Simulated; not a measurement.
A set of 12 reactions (redistribution), with CCSD(T)/CBS values in kJ/mol:

```tsv
reaction	ΔE
`[AlH2][NH][SiH3]` + `[SeH][SiH]1C[SiH2]1` → `[SiH3][NH][AlH][SeH]` + `C1[SiH2][SiH2]1`	-60.7
`CO[Si](F)(Cl)SC` + `F[SiH](Cl)[GeH3]` → `CS[Si](F)(F)Cl` + `CO[SiH](Cl)[GeH3]`	7.9
`O[SiH2][SeH]` + `[SiH3][Ga]([Cl])[Cl]` → `O[SiH]([SiH3])[SeH]` + `[Cl][GaH][Cl]`	30.5
`CN[SiH2]N` + `C=N[SiH2]O[SiH3]` → `C=N[SiH2]NC` + `N[SiH2]O[SiH3]`	-1.2
`F[SiH](Cl)[GeH2][Cl]` + `FCC[SiH3]` → `F[SiH](Cl)C[SiH3]` + `F[CH2][GeH2][Cl]`	-23.3
`CS[SiH2][SeH]` + `C=[C](F)[AlH][OH]` → `C=C(F)[SiH2][SeH]` + `C[S][AlH][OH]`	-38.3
`CO[Si]C` + `[SH][Cd][Cl]` → `CO[Si]Cl` + `[CH3][Cd][SH]`	-20.8
`CO[Si](F)(Cl)SC` + `C[SiH](F)[SeH]` → `CS[SiH](F)Cl` + `CO[Si](C)(F)[SeH]`	0.1
`CB(C)[SiH2]Cl` + `BO[SiH](N)[SiH3]` → `CB(C)[SiH2]N` + `BO[SiH]([SiH3])Cl`	25.7
`C=[C](Cl)[AlH][SiH3]` + `F[CH2][AlH][F]` → `F[CH2][AlH][SiH3]` + `C=[C](Cl)[AlH][F]`	-0.3
`[AlH2][CH2][SiH2][SeH]` + `C=NBC` → `C=NB[SeH]` + `C[SiH2][CH2][AlH2]`	45.3
`OC[SiH2][SbH2]` + `C#CBO` → `C#C[SiH2]CO` + `O[BH][SbH2]`	46.7
```

Computed with an electronic-structure code on PBE0-D4/def2-TZVP structures; ΔE is electronic, products minus reactants. CBS: MP2 limit from def2 TZ/QZ plus the TZ coupled-cluster correction, frozen cores. Functionals use def2-TZVPP. B3LYP here is the variant with VWN-RPA as its local correlation; programs differ in this. Elements past krypton have def2 core potentials. For Cd, Ga, Ge, Sb, Se outer-core shells are correlated without core-valence functions, which leaves a few kJ/mol of doubt a bond. Scalar relativity is left out up to krypton. Each species was taken in one conformer, which may not be the lowest. Close contacts that the SMILES don't draw, and that count in the energies: Se···Al 2.70 Å in `[AlH2][CH2][SiH2][SeH]`.

Q: Give the mean, mean absolute and largest difference (level minus CCSD(T)/CBS, kJ/mol) for: PBE-D4, r2SCAN-D4, PBE0-D4, ωB97X-V, r2SCAN, PBE0, B3LYP, HF/def2-TZVPP, MP2/def2-TZVPP, CCSD/def2-TZVPP, HF/def2-QZVPP, HF/CBS(def2), MP2/CBS(def2), CCSD/CBS(def2). (An estimate is asked.)

A: the program gave:
```json
{"level": "PBE-D4", "mean": "1.3", "mean absolute": "4.4", "largest": "-12.8"}
{"level": "r2SCAN-D4", "mean": "0.0", "mean absolute": "2.1", "largest": "-6.0"}
{"level": "PBE0-D4", "mean": "1.4", "mean absolute": "2.8", "largest": "7.2"}
{"level": "ωB97X-V", "mean": "0.3", "mean absolute": "1.5", "largest": "-3.4"}
{"level": "r2SCAN", "mean": "-0.2", "mean absolute": "2.1", "largest": "-6.2"}
{"level": "PBE0", "mean": "0.8", "mean absolute": "2.3", "largest": "6.6"}
{"level": "B3LYP", "mean": "-0.5", "mean absolute": "3.0", "largest": "-9.5"}
{"level": "HF/def2-TZVPP", "mean": "-0.2", "mean absolute": "6.3", "largest": "27.1"}
{"level": "MP2/def2-TZVPP", "mean": "-2.5", "mean absolute": "3.1", "largest": "-18.1"}
{"level": "CCSD/def2-TZVPP", "mean": "-1.4", "mean absolute": "1.7", "largest": "-6.1"}
{"level": "HF/def2-QZVPP", "mean": "-0.1", "mean absolute": "6.4", "largest": "29.2"}
{"level": "HF/CBS(def2)", "mean": "-0.1", "mean absolute": "6.4", "largest": "29.5"}
{"level": "MP2/CBS(def2)", "mean": "-1.0", "mean absolute": "2.0", "largest": "-11.7"}
{"level": "CCSD/CBS(def2)", "mean": "0.2", "mean absolute": "1.1", "largest": "5.6"}
```

The largest T1 diagnostic in the set is 0.015, for `C#CBO` (customary mark 0.02).

CCSD(T)/CBS is a level of theory with its own doubt, and the functionals carry their triple-zeta basis error, so these figures describe this set and don't rank the functionals.

Wall times of runs on species here (4 to 15 atoms): PBE-D4/def2-TZVPP single point (47 runs), 1.1 to 8.6 s each on 2 to 4 threads, plus one NVIDIA H100 GPU for 2 of the runs; r2SCAN-D4/def2-TZVPP single point (47 runs), 2.2 to 14 s each on 2 to 4 threads, plus one NVIDIA H100 GPU for 2 of the runs; wB97X-V/def2-TZVPP single point (47 runs), 3 to 38 s each on 2 to 4 threads, plus one NVIDIA H100 GPU for 2 of the runs; MP2/def2-QZVPP single point (46 runs), 4.4 to 40 s each on 2 to 4 threads, plus one NVIDIA H100 GPU for 3 of the runs; PBE0-D4/def2-TZVP relaxation (47 runs), 7.5 s to 3.2 min each on 2 to 4 threads, plus one NVIDIA H100 GPU for 4 of the runs; PBE0-D4/def2-TZVP vibrational analysis (30 runs), 16 s to 4.3 min each on 2 to 4 threads, plus one NVIDIA H100 GPU for one of the runs. They ran on various AMD EPYC, Arm Neoverse and Intel Xeon processors (where recorded). Some hosts and some GPUs were shared, so the times are rough. The program was a development build.
